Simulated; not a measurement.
Results of a calculation; reference values are marked as such.
Correlation energies from several functionals, in hartree. Species: No [Rn] 5f14 7s2; P4+ [Ne] 3s1; Cu [Ar] 3d10 4s1; Tm54+ [Ne] 3s2 3p3; Xe [Xe]. Level of theory: non-relativistic Kohn-Sham, LDA (Slater exchange, Perdew-Wang correlation), spin-polarised, spherical densities, point nucleus (a radial shooting solver on a logarithmic mesh with Libxc functionals). Every spin shell is full or empty, so the densities are truly spherical. Functionals are evaluated on that one density, not self-consistently.

functional	No	P4+	Cu	Tm54+	Xe
PW92	-10.973	-0.93605	-2.5436	-1.9058	-5.1782
Wigner	-5.5280	-0.55049	-1.5144	-0.75877	-2.8817
PBE	-6.6134	-0.40661	-1.3406	-0.65986	-2.9155
PBEsol	-7.3617	-0.48244	-1.5387	-0.79305	-3.2951
PW91	-7.0710	-0.45472	-1.4557	-0.81467	-3.1463
AM05	-10.394	-0.84512	-2.3403	-1.7364	-4.8285
SCAN	-6.6909	-0.40555	-1.3652	-0.68743	-2.9078
r2SCAN	-6.6972	-0.40941	-1.3727	-0.69402	-2.9265
B95	-8.2708	-0.49644	-1.5985	-1.0910	-3.5537
Tao-Mo	-6.4948	-0.36897	-1.2770	-0.61797	-2.8172

Timing: 5 timed runs behind this took 0.16 to 0.51 s of wall time each (median 0.29 s), on one thread (processor not recorded).
